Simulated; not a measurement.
Reactions of `[F][Sn]([F])([F])[Cl]`.

Program: an electronic-structure code. Geometries: PBE0-D4/def2-TZVP. ΔE: electronic, gas phase. CBS: MP2 limit from def2 TZ/QZ plus the TZ coupled-cluster correction, frozen cores. This one scheme is used for every species. DFT in def2-TZVPP. B3LYP here is the variant with VWN-RPA as its local correlation; programs differ in this. Elements past krypton have def2 core potentials. For Br, Cd, Ga, Se, Sn outer-core shells are correlated without core-valence functions, which leaves a few kJ/mol of doubt a bond. Scalar relativity is left out up to krypton. One conformer a species, not always the lowest.

```
                                                                                         reaction  CCSD(T)/CBS(def2) (kcal/mol)
              `[F][Sn]([F])([F])[Cl]` + `C[S][Cd][OH]` → `C[S][Sn]([F])([F])[F]` + `[OH][Cd][Cl]`                          -8.2
                  `[F][Sn]([F])([F])[Cl]` + `CC[SiH2]N` → `[CH3][Sn]([F])([F])[F]` + `N[SiH2]CCl`                             ?
                `[F][Sn]([F])([F])[Cl]` + `O[SiH](O)CF` → `[F][Sn]([F])([F])[F]` + `O[SiH](O)CCl`                          -0.9
                      `[F][Sn]([F])([F])[Cl]` + `CC(F)CF` → `[CH3][Sn]([F])([F])[Cl]` + `FCC(F)F`                          11.3
                    `[F][Sn]([F])([F])[Cl]` + `NB(F)[SeH]` → `[F][Sn]([F])([F])[SeH]` + `NB(F)Cl`                         -10.4
            `[F][Sn]([F])([F])[Cl]` + `ClC(Br)(Br)Br` → `[F][Sn]([F])([Cl])[Br]` + `FC(Cl)(Br)Br`                         -13.7
        `[F][Sn]([F])([F])[Cl]` + `[SiH3][AlH][Cl]` → `[F][Sn]([F])([F])[SiH3]` + `[Cl][AlH][Cl]`                         -33.8
`[F][Sn]([F])([F])[Cl]` + `[CH3][Ga]([F])[SeH]` → `[CH3][Sn]([F])([F])[Cl]` + `[F][Ga]([F])[SeH]`                             ?
```

Fill in the missing values. (An estimate is asked.)

Computed: `[F][Sn]([F])([F])[Cl]` + `CC[SiH2]N` → `[CH3][Sn]([F])([F])[F]` + `N[SiH2]CCl`: +17.1 kcal/mol; `[F][Sn]([F])([F])[Cl]` + `[CH3][Ga]([F])[SeH]` → `[CH3][Sn]([F])([F])[Cl]` + `[F][Ga]([F])[SeH]`: -11.5 kcal/mol.

Largest T1 diagnostic: 0.015, for `[F][Sn]([F])([F])[F]`.

Wall times of runs on species here (4 to 13 atoms): PBE0-D4/def2-TZVPP single point (24 runs), 0.9 to 7 s each on 2 to 4 threads; PBE0-D4/def2-TZVP relaxation (24 runs), 3.3 to 62 s each on 2 to 4 threads, plus one NVIDIA H100 GPU for 3 of the runs; PBE0-D4/def2-TZVP vibrational analysis (21 runs), 11 s to 3.5 min each on 2 to 4 threads, plus one NVIDIA H100 GPU for 2 of the runs; CCSD(T)/def2-TZVPP single point (24 runs), 2.4 s to 4.9 min each on 2 to 4 threads, plus one NVIDIA H100 GPU for 4 of the runs. They ran on various AMD EPYC, Arm Neoverse and Intel Xeon processors (where recorded). Some hosts and some GPUs were shared, so the times are rough. The program was a development build.
